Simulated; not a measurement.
System: C₂H₇AlO (charge 0, singlet). 
Structure (B3LYP-D3(BJ)/def2-TZVP minimum search):
SMILES: [CH3][Al]([CH3])[OH]
```xyz
11

C      1.7789    -0.7420     0.1083
Al    -0.0081     0.0485    -0.0045
C     -1.6499    -1.0012     0.0396
O     -0.2085     1.7391    -0.1494
H      1.9033    -1.2902     1.0475
H      2.5830    -0.0054     0.0479
H      1.9354    -1.4693    -0.6945
H     -2.5387    -0.3714    -0.0275
H     -1.6839    -1.7191    -0.7856
H     -1.7218    -1.5872     0.9610
H      0.5212     2.3589    -0.1823
```
Charge 0, spin multiplicity 1.

Total electronic energies in hartree. Valence correlation only, unless marked. Spin-orbit coupling is left out. No relativistic terms. Basis-set limits of correlation are two-point, X^-3; Hartree-Fock from the larger set. [CCSD(T)-MP2]/basis is that difference in the basis named.

| level | program | energy (Eh) |
|---|---|---|
| HF/cc-pVTZ | unnamed code | -396.73488 |
| RI-HF/aug-cc-pV(T+d)Z | unnamed code | -396.74139 |
| PBE0/STO-3G | unnamed code | -392.94450 |
| PBE0-D4/def2-TZVP | unnamed code + dftd4 | [?] |
| PBE0-D4/def2-TZVPD | unnamed code + dftd4 | [?] |
| PBE0/def2-QZVPP | unnamed code | -397.94681 |
| r2SCAN0-D4/def2-TZVPD | unnamed code + dftd4 | -398.08958 |
| r2SCAN0/def2-TZVPD | unnamed code | -398.08778 |
| CAM-B3LYP-D3(BJ)/def2-TZVPD | unnamed code + dftd3 | -398.16593 |
| LC-wPBE/def2-TZVPD | unnamed code | -398.05312 |
| B2PLYP/def2-TZVPD | unnamed code | [?] |
| RPA@PBE/cc-pV(T+d)Z | unnamed code | -397.83715 |
| MP2/6-31G | unnamed code | -396.91139 |
| MP2/CBS(aug-cc-pV(T+d)Z,aug-cc-pV(Q+d)Z) | unnamed code | -397.5229 |
| SCS-MP2/cc-pV(T+d)Z | unnamed code | -397.42741 |
| SCS-MP2/cc-pV(Q+d)Z | unnamed code | -397.49405 |
| CCSD/aug-cc-pV(D+d)Z | unnamed code | -397.31320 |
| CCSD/cc-pV(T+d)Z | unnamed code | -397.46007 |
| CCSD/cc-pVTZ | unnamed code | -397.45664 |
| CCSD/aug-cc-pV(Q+d)Z | unnamed code | -397.51964 |
| CCSD(T)/cc-pwCVTZ | unnamed code | -397.49699 |
| RI-MP2/CBS(cc-pV(T+d)Z,cc-pV(Q+d)Z)+[CCSD(T)-MP2]/cc-pV(T+d)Z | unnamed code | -397.5828 |
| CCSD(T)/CBS(aug-cc-pV(T+d)Z,aug-cc-pV(Q+d)Z) | unnamed code | -397.5748 |

Q: Complete the blanks.

A: 
- PBE0-D4/def2-TZVP, energy (Eh): -397.93058
- PBE0-D4/def2-TZVPD, energy (Eh): -397.93242
- B2PLYP/def2-TZVPD, energy (Eh): -397.97882
